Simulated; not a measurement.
Es68+, configuration [Ar] 3d10 4s2 4p1. Calculated with a radial shooting solver on a logarithmic mesh with Libxc functionals: Dirac Kohn-Sham, relativistic LDA (MacDonald-Vosko exchange, VWN5 correlation), spin-unpolarised, spherical densities, finite nucleus; open shells fill j = l - 1/2 first; Fermi nuclear charge, rms radius 5.85 fm (estimated from 0.836 A^(1/3) + 0.57 fm).

Normalised radial functions P(r) = r R(r) (large component), r in bohr:

| r | 3p3/2 | 4s1/2 | 4p3/2 |
|---|---|---|---|
| 0.00092 | 0.0134 | 0.3990 | 0.0084 |
| 0.00116 | 0.0203 | 0.4547 | 0.0127 |
| 0.001475 | 0.0313 | 0.5154 | 0.0196 |
| 0.001875 | 0.0481 | 0.5768 | 0.0300 |
| 0.002365 | 0.0723 | 0.6329 | 0.0452 |
| 0.003006 | 0.1095 | 0.6814 | 0.0684 |
| 0.003791 | 0.1622 | 0.7107 | 0.1013 |
| 0.004819 | 0.2409 | 0.7109 | 0.1503 |
| 0.006078 | 0.3483 | 0.6678 | 0.2171 |
| 0.007726 | 0.5008 | 0.5619 | 0.3116 |
| 0.009744 | 0.6953 | 0.3856 | 0.4316 |
| 0.01239 | 0.9469 | 0.1192 | 0.5855 |
| 0.01575 | 1.2374 | -0.2226 | 0.7604 |
| 0.01986 | 1.5204 | -0.5852 | 0.9251 |
| 0.02525 | 1.7434 | -0.9105 | 1.0420 |
| 0.03184 | 1.7855 | -1.0572 | 1.0320 |
| 0.04047 | 1.5146 | -0.8978 | 0.8077 |
| 0.05104 | 0.8472 | -0.3693 | 0.3283 |
| 0.06489 | -0.2512 | 0.4728 | -0.3956 |
| 0.08183 | -1.4986 | 1.2462 | -1.1054 |
| 0.104 | -2.5605 | 1.4859 | -1.4568 |
| 0.1322 | -2.9444 | 0.7724 | -1.0297 |
| 0.1668 | -2.5283 | -0.6411 | 0.1439 |
| 0.212 | -1.5958 | -2.0021 | 1.5586 |
| 0.2674 | -0.7320 | -2.3630 | 2.2623 |
| 0.3399 | -0.2152 | -1.6819 | 1.9040 |
| 0.4286 | -0.0400 | -0.7554 | 1.0112 |
| 0.5449 | -0.0037 | -0.1905 | 0.3103 |
| 0.6872 | -0.0002 | -0.0266 | 0.0542 |
| 0.8736 | 0.0000 | -0.0015 | 0.0042 |

3p3/2: eigenvalue -9328.0 eV, 1 radial node at r = 0.0618 bohr, <r> = 0.140 bohr, 90 % of the charge inside 0.208 bohr. 4s1/2: eigenvalue -5474.2 eV, 3 radial nodes at r = 0.0135, 0.0571, 0.151 bohr, <r> = 0.256 bohr, 90 % of the charge inside 0.364 bohr. 4p3/2 (empty): eigenvalue -4833.1 eV, 2 radial nodes at r = 0.0573, 0.163 bohr, <r> = 0.276 bohr, 90 % of the charge inside 0.394 bohr.

Time and hardware: the run behind this took 0.09 s (wall time) on one thread (processor not recorded).
